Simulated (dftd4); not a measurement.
C2H3, charge +1, singlet, at a GFN2-xTB geometry (a state made from the parent by changing its charge).

dftd4 was given this input:
```
$ dftd4 mol.xyz --func tpss --charge 1 --json dftd4.json --noedisp --property

# file mol.xyz
5

C      0.67175105    -0.09177650     0.01549365
C     -0.55011152     0.07515777    -0.01268809
H      1.73358218    -0.23684682     0.03998434
H     -1.11487650     1.01897035    -0.05483287
H     -1.34854289    -0.68241113    -0.00198485
```

Q: What is the computed dispersion energy (D4 for tpss run with dftd4)?

A: -0.86 kcal/mol

Q: What partial charges in atom order does D4 for tpss give?

A: C1 0.11, C2 0.07, H3 0.29, H4 0.26, H5 0.26
